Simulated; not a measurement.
Reactions of AlFH4Si (`F[SiH2][AlH2]`).

Isolated molecules relaxed with PBE0-D4/def2-TZVP; ΔE leaves out vibrations. CCSD(T)/CBS is the MP2 limit (def2-TZVPP, def2-QZVPP) plus CCSD(T) − MP2 in def2-TZVPP, frozen cores. This one scheme is used for every species. Functionals use def2-TZVPP. Scalar relativity is left out up to krypton. One conformer a species, not always the lowest. Close contacts that the SMILES don't draw, and that count in the energies: Al···N 2.27 Å in `BNC[CH2][AlH2]`.

```json
{"reaction": "`F[SiH2][AlH2]` + `[SiH3]N[SiH3]` → `F[SiH2]N([SiH3])[SiH3]` + `[AlH3]`", "ωB97X-V (kJ/mol)": "-86", "CCSD(T)/CBS(def2) (kJ/mol)": "-90"}
{"reaction": "`F[SiH2][AlH2]` + `BNCCN` → `BNC[CH2][AlH2]` + `N[SiH2]F`", "ωB97X-V (kJ/mol)": "-155", "CCSD(T)/CBS(def2) (kJ/mol)": "-161"}
{"reaction": "`F[SiH2][AlH2]` + `OCO` → `OCO[SiH2]F` + `[AlH3]`", "ωB97X-V (kJ/mol)": "-114", "CCSD(T)/CBS(def2) (kJ/mol)": "-115"}
{"reaction": "`F[SiH2][AlH2]` + silanol → `[AlH2][SiH2]O[SiH3]` + H–F", "ωB97X-V (kJ/mol)": "27", "CCSD(T)/CBS(def2) (kJ/mol)": "21"}
{"reaction": "`F[SiH2][AlH2]` + `C[CH2][Zn][CH3]` → `[CH3][Zn][CH2][AlH2]` + `C[SiH2]F`", "ωB97X-V (kJ/mol)": "-102", "CCSD(T)/CBS(def2) (kJ/mol)": "-108"}
{"reaction": "`F[SiH2][AlH2]` + `C[SiH2]N[SiH3]` → `F[SiH2][AlH][NH][SiH3]` + `C[SiH3]`", "ωB97X-V (kJ/mol)": "-52", "CCSD(T)/CBS(def2) (kJ/mol)": "-54"}
{"reaction": "`F[SiH2][AlH2]` + `OCF` → `FCO[SiH2]F` + `[AlH3]`", "ωB97X-V (kJ/mol)": "-111", "CCSD(T)/CBS(def2) (kJ/mol)": "-113"}
{"reaction": "`F[SiH2][AlH2]` + ethylene → `C=C[SiH2][AlH2]` + H–F", "ωB97X-V (kJ/mol)": "123", "CCSD(T)/CBS(def2) (kJ/mol)": "116"}
{"reaction": "`F[SiH2][AlH2]` + `COCF` → `FC[SiH](F)[AlH2]` + CH₃OH", "ωB97X-V (kJ/mol)": "-4", "CCSD(T)/CBS(def2) (kJ/mol)": "-11"}
{"reaction": "`F[SiH2][AlH2]` + `C[CH]1[CH2][Al]1[CH3]` → `[CH3][AlH][SiH2]F` + `[CH3][Al]1[CH2][CH2]1`", "ωB97X-V (kJ/mol)": "-48", "CCSD(T)/CBS(def2) (kJ/mol)": "-49"}
```

Largest T1 diagnostic: 0.013, for `[CH3][Zn][CH2][AlH2]`.

Wall times of runs on species here (2 to 14 atoms): PBE0-D4/def2-TZVPP single point (28 runs), 0.15 to 11 s each on 2 to 4 threads; wB97X-V/def2-TZVPP single point (28 runs), 0.4 to 20 s each on 2 to 4 threads; PBE0-D4/def2-TZVP relaxation (28 runs), 0.76 s to 2.8 min each on 2 to 4 threads, plus one NVIDIA H100 GPU for 2 of the runs; CCSD(T)/def2-TZVPP single point (26 runs), 0.25 s to 13 min each on 2 to 4 threads, plus one NVIDIA H100 GPU for 2 of the runs. They ran on various AMD EPYC, Arm Neoverse and Intel Xeon processors (where recorded). Some hosts and some GPUs were shared, and the program was a development build.
